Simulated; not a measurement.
Calculated with an electronic-structure code (gas phase, PBE0-D4/def2-TZVP geometries, no zero-point term in ΔE). CBS: MP2 limit from def2 TZ/QZ plus the TZ coupled-cluster correction, frozen cores. Functionals use def2-TZVPP. For Ge outer-core shells are correlated without core-valence functions, which leaves a few kJ/mol of doubt a bond. Scalar relativity is left out up to krypton. One conformer a species, not always the lowest.

`C[SiH2]SS` + `BC[NH][GeH3]` → `BCN[SiH2]C` + `S[S][GeH3]`  (redistribution)

`C[SiH2]SS`:

Z-matrix (Å, degrees):
```
C
Si 1 1.861
H 1 1.092 2 110.7
H 1 1.093 2 110.1 3 120.1
H 1 1.092 2 110.3 3 -120.3
S 2 2.151 1 112.2 3 61.0
H 2 1.487 1 110.9 3 -177.5
H 2 1.489 1 111.6 3 -55.0
S 6 2.065 2 98.3 1 60.8
H 9 1.346 6 98.1 2 88.4
```

`BC[NH][GeH3]`:

Cartesian coordinates in Å:
```
B -0.852 -0.542 1.929
C -0.604 0.140 0.615
N 0.649 0.385 0.037
Ge 0.889 0.470 -1.787
H -1.968 -0.572 2.355
H 0.039 -1.151 2.452
H -1.406 0.723 0.160
H -1.011 -0.997 0.473
H 1.419 0.027 0.581
H 2.335 0.921 -2.027
H 0.636 -0.894 -2.469
H -0.127 1.492 -2.318
```

`BCN[SiH2]C`:

Cartesian coordinates in Å:
```
B 2.059 1.086 -1.521
C 1.044 0.715 -0.417
N 0.349 -0.545 -0.521
Si -0.656 -1.204 0.708
C -2.135 -0.118 1.048
H 2.358 0.315 -2.390
H 2.585 2.159 -1.481
H 1.655 0.794 0.510
H 0.341 1.558 -0.311
H 0.724 -1.161 -1.223
H -1.072 -2.547 0.219
H 0.077 -1.375 2.002
H -2.751 0.000 0.154
H -2.753 -0.552 1.839
H -1.825 0.876 1.383
```

`S[S][GeH3]`:

```xyz
7

S    -0.362    0.719    2.091
S    -1.404   -0.175    0.558
Ge    0.143   -0.053   -1.050
H     0.232   -0.382    2.591
H     1.366   -0.878   -0.621
H    -0.506   -0.646   -2.311
H     0.531    1.416   -1.258
```

| species | r2SCAN energy (Eh) |
| --- | --- |
| `C[SiH2]SS` | -1127.57422 |
| `BC[NH][GeH3]` | -2199.44232 |
| `BCN[SiH2]C` | -451.26166 |
| `S[S][GeH3]` | -2875.76822 |

Q: Work out ΔE.

A: ΔE = (-451.26166) + (-2875.76822) − (-1127.57422) − (-2199.44232) = -0.01334 Eh = -35.0 kJ/mol. CCSD(T)/CBS gives -40.5 kJ/mol.

Largest T1 diagnostic among the species: 0.012.

From PBE to PBE0 (25 % exact exchange), in def2-TZVPP and without D4, ΔE moves by −7.4 kJ/mol. In def2-TZVPP, CCSD(T) changes the Hartree–Fock value by +27.8 kJ/mol (the triples alone add +5.4 kJ/mol) and MP2 changes it by +29.6 kJ/mol.

Wall times of runs on species here (7 to 15 atoms): PBE0-D4/def2-TZVPP single point (4 runs), 3.1 to 11 s each; PBE0-D4/def2-TZVP relaxation (4 runs), 41 s to 2.6 min each; PBE0-D4/def2-TZVP vibrational analysis (3 runs), 2.5 to 3.6 min each; CCSD(T)/def2-TZVPP single point (4 runs), 1.9 to 18 min each. They ran on 2 to 4 threads of various Arm Neoverse and Intel Xeon processors. The hosts were shared, so the times are rough. The program was a development build.
